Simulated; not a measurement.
```yaml
crystal:
  periodic: [false, false, false]
  atoms:
    - {symbol: F, position_ang: [-2.406140, 2.998027, -0.606091]}
    - {symbol: C, position_ang: [-1.963307, 2.214049, 0.578513]}
    - {symbol: F, position_ang: [-3.163719, 1.816259, 1.362496]}
    - {symbol: F, position_ang: [-1.116394, 3.093683, 1.432492]}
    - {symbol: C, position_ang: [-1.120756, 0.802218, 0.055164]}
    - {symbol: C, position_ang: [0.357344, 0.605150, 0.502931]}
    - {symbol: C, position_ang: [1.224525, -0.622932, 0.098057]}
    - {symbol: C, position_ang: [2.850902, -0.711993, 0.667288]}
    - {symbol: F, position_ang: [3.219037, 0.459023, 1.511963]}
    - {symbol: F, position_ang: [3.028653, -1.947385, 1.477279]}
    - {symbol: F, position_ang: [3.782443, -0.764025, -0.491781]}
    - {symbol: O, position_ang: [0.871570, -1.729124, -0.700206]}
    - {symbol: In, position_ang: [-1.233010, -2.078713, -1.714102]}
    - {symbol: F, position_ang: [-2.242153, -3.709435, -0.732154]}
    - {symbol: F, position_ang: [-1.050654, -1.843335, -3.847888]}
    - {symbol: O, position_ang: [-1.918447, -0.033436, -0.751580]}
    - {symbol: H, position_ang: [0.858712, 1.451296, 1.202642]}
basis:
  gaussian: {orbitals: def2-TZVPD, fitting: {mean_field: cc-pVTZ-jkfit}}
total_charge: -1
magnetization: {spin_polarized: true, initial_magnetization: 1}
hamiltonian: {xc: {name: rPW86-PBE}, dispersion: d3bj}
```

```sh
$ dft run in.yaml --threads 11 --pin off --events-out ev --progress --plain --max-ram 174080MiB --backend cuda --devices 0, --max-vram 75GiB
```

How does the program answer? (An estimate is asked.)

The calculation gave: The program refused the input.
```
Functional definition: rPW86-PBE
Error: <dir> the basis set cc-pVTZ-JKFIT has no functions for In
```
